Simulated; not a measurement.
Computed with an electronic-structure code on PBE0-D4/def2-TZVP structures; ΔE is electronic, products minus reactants. CBS: MP2 limit from def2 TZ/QZ plus the TZ coupled-cluster correction, frozen cores. This one scheme is used for every species. DFT in def2-TZVPP. B3LYP here is the variant with VWN-RPA as its local correlation; programs differ in this. HSE06 is defined as in plane-wave codes. Elements past krypton have def2 core potentials. For I outer-core shells are correlated without core-valence functions, which leaves a few kJ/mol of doubt a bond. One conformer a species, not always the lowest.

`C=C[SiH2]O` + HI → `C=C[SiH2]I` + H₂O  (ligand exchange at the Si–O bond)

`C=C[SiH2]O`:

Z-matrix (Å, degrees):
```
Si
C 1 1.857
O 1 1.649 2 111.4
H 1 1.491 2 108.7 3 122.7
H 1 1.484 2 111.0 3 -117.5
C 2 1.330 1 122.9 3 6.6
H 2 1.090 1 118.9 3 -173.1
H 3 0.958 1 117.3 2 72.7
H 6 1.087 2 121.4 1 0.7
H 6 1.086 2 122.4 1 -179.7
```

HI:

Cartesian coordinates in Å:
```
I 0.442 0.651 0.169
H -0.442 -0.651 -0.169
```

`C=C[SiH2]I`:

```xyz
9

C    -1.344   -0.250   -0.817
C    -0.072    0.131   -0.741
Si    0.805    0.290    0.879
I     2.655   -1.312    0.990
H    -1.865   -0.339   -1.766
H    -1.923   -0.491    0.071
H     0.468    0.354   -1.659
H     1.410    1.632    1.059
H    -0.134   -0.014    1.985
```

H₂O:

Z-matrix (Å, degrees):
```
O
H 1 0.960
H 1 0.960 2 105.1
```

```json
{"level": "LDA (SPW92)", "ΔE (kJ/mol)": "1.8", "difference from CCSD(T)/CBS": "7.1"}
{"level": "PBE-D4", "ΔE (kJ/mol)": "-7.8", "difference from CCSD(T)/CBS": "-2.5"}
{"level": "revPBE-D4", "ΔE (kJ/mol)": "-7.5", "difference from CCSD(T)/CBS": "-2.2"}
{"level": "BLYP-D4", "ΔE (kJ/mol)": "4.9", "difference from CCSD(T)/CBS": "10.2"}
{"level": "r2SCAN-D4", "ΔE (kJ/mol)": "1.7", "difference from CCSD(T)/CBS": "7.0"}
{"level": "B97M-V", "ΔE (kJ/mol)": "11.0", "difference from CCSD(T)/CBS": "16.3"}
{"level": "PBE0-D4", "ΔE (kJ/mol)": "-7.9", "difference from CCSD(T)/CBS": "-2.6"}
{"level": "B3LYP-D4", "ΔE (kJ/mol)": "4.2", "difference from CCSD(T)/CBS": "9.5"}
{"level": "r2SCANh-D4", "ΔE (kJ/mol)": "0.6", "difference from CCSD(T)/CBS": "5.9"}
{"level": "r2SCAN0-D4", "ΔE (kJ/mol)": "-0.7", "difference from CCSD(T)/CBS": "4.6"}
{"level": "HSE06-D4", "ΔE (kJ/mol)": "-8.5", "difference from CCSD(T)/CBS": "-3.2"}
{"level": "BHLYP-D4", "ΔE (kJ/mol)": "4.3", "difference from CCSD(T)/CBS": "9.6"}
{"level": "CAM-B3LYP-D4", "ΔE (kJ/mol)": "12.2", "difference from CCSD(T)/CBS": "17.5"}
{"level": "ωB97X-V", "ΔE (kJ/mol)": "4.1", "difference from CCSD(T)/CBS": "9.4"}
{"level": "B2PLYP", "ΔE (kJ/mol)": "6.4", "difference from CCSD(T)/CBS": "11.7"}
{"level": "PBE-QIDH", "ΔE (kJ/mol)": "-4.5", "difference from CCSD(T)/CBS": "0.8"}
{"level": "PBE", "ΔE (kJ/mol)": "-4.8", "difference from CCSD(T)/CBS": "0.5"}
{"level": "revPBE", "ΔE (kJ/mol)": "-6.6", "difference from CCSD(T)/CBS": "-1.3"}
{"level": "r2SCAN", "ΔE (kJ/mol)": "2.3", "difference from CCSD(T)/CBS": "7.6"}
{"level": "PBE0", "ΔE (kJ/mol)": "-5.0", "difference from CCSD(T)/CBS": "0.3"}
{"level": "B3LYP", "ΔE (kJ/mol)": "9.4", "difference from CCSD(T)/CBS": "14.7"}
{"level": "r2SCANh", "ΔE (kJ/mol)": "1.5", "difference from CCSD(T)/CBS": "6.8"}
{"level": "r2SCAN0", "ΔE (kJ/mol)": "0.2", "difference from CCSD(T)/CBS": "5.5"}
{"level": "CAM-B3LYP", "ΔE (kJ/mol)": "15.6", "difference from CCSD(T)/CBS": "20.9"}
{"level": "LC-ωPBE", "ΔE (kJ/mol)": "3.0", "difference from CCSD(T)/CBS": "8.3"}
{"level": "RPA@PBE/def2-TZVPP", "ΔE (kJ/mol)": "9.9", "difference from CCSD(T)/CBS": "15.2"}
{"level": "HF/def2-SVP", "ΔE (kJ/mol)": "8.8", "difference from CCSD(T)/CBS": "14.1"}
{"level": "MP2/def2-SVP", "ΔE (kJ/mol)": "2.4", "difference from CCSD(T)/CBS": "7.7"}
{"level": "CCSD/def2-SVP", "ΔE (kJ/mol)": "8.2", "difference from CCSD(T)/CBS": "13.5"}
{"level": "CCSD(T)/def2-SVP", "ΔE (kJ/mol)": "7.4", "difference from CCSD(T)/CBS": "12.7"}
{"level": "HF/def2-TZVPP", "ΔE (kJ/mol)": "13.6", "difference from CCSD(T)/CBS": "18.9"}
{"level": "MP2/def2-TZVPP", "ΔE (kJ/mol)": "-3.9", "difference from CCSD(T)/CBS": "1.4"}
{"level": "SCS-MP2/def2-TZVPP", "ΔE (kJ/mol)": "3.6", "difference from CCSD(T)/CBS": "8.9"}
{"level": "CCSD/def2-TZVPP", "ΔE (kJ/mol)": "7.7", "difference from CCSD(T)/CBS": "13.0"}
{"level": "CCSD(T)/def2-TZVPP", "ΔE (kJ/mol)": "5.3", "difference from CCSD(T)/CBS": "10.6"}
{"level": "HF/def2-QZVPP", "ΔE (kJ/mol)": "13.7", "difference from CCSD(T)/CBS": "19.0"}
{"level": "MP2/def2-QZVPP", "ΔE (kJ/mol)": "-9.9", "difference from CCSD(T)/CBS": "-4.6"}
{"level": "SCS-MP2/def2-QZVPP", "ΔE (kJ/mol)": "-2.1", "difference from CCSD(T)/CBS": "3.2"}
{"level": "MP2/CBS(def2)", "ΔE (kJ/mol)": "-14.5", "difference from CCSD(T)/CBS": "-9.2"}
{"level": "CCSD/CBS(def2)", "ΔE (kJ/mol)": "-2.9", "difference from CCSD(T)/CBS": "2.4"}
{"level": "CCSD(T)/CBS", "ΔE (kJ/mol)": "-5.3", "difference from CCSD(T)/CBS": "0"}
```

Largest T1 diagnostic among the species: 0.011.

Leaving LDA and LC-ωPBE aside and taking each functional with its dispersion term where it has one, the values spread over 20.7 kJ/mol, from HSE06-D4 to CAM-B3LYP-D4. LDA lies +6.6 kJ/mol from PBE without D4. The D4 term adds −5.1 kJ/mol with B3LYP and −2.9 kJ/mol with PBE0; it sums over pairs of atoms, weighted by their polarisabilities, and B3LYP, whose exchange is more repulsive, gets the larger term. At CCSD(T), def2-SVP lies +12.7 kJ/mol from the extrapolated value and def2-TZVPP +10.6 kJ/mol.

CCSD(T)/CBS has its own doubt, a few kJ/mol and more with outer-core shells, so smaller differences from it don't rank the levels.

Wall times of runs on species here (2 to 10 atoms): BLYP-D4/def2-TZVPP single point (4 runs), 0.2 to 3.9 s each on 2 to 4 threads; CAM-B3LYP-D4/def2-TZVPP single point (4 runs), 0.25 to 6.5 s each on 2 to 4 threads; LC-wPBE/def2-TZVPP single point, 2.3 s on 4 threads; r2SCAN-D4/def2-TZVPP single point (4 runs), 0.45 to 10 s each on 2 to 4 threads; HSE06-D4/def2-TZVPP single point, 6 s on 2 threads; CCSD(T)/def2-TZVPP single point (4 runs), 0.3 s to 2.8 min each on 2 to 4 threads. The processor was Arm Neoverse V1 (where recorded). Some hosts were shared with other jobs. The program was a development build.
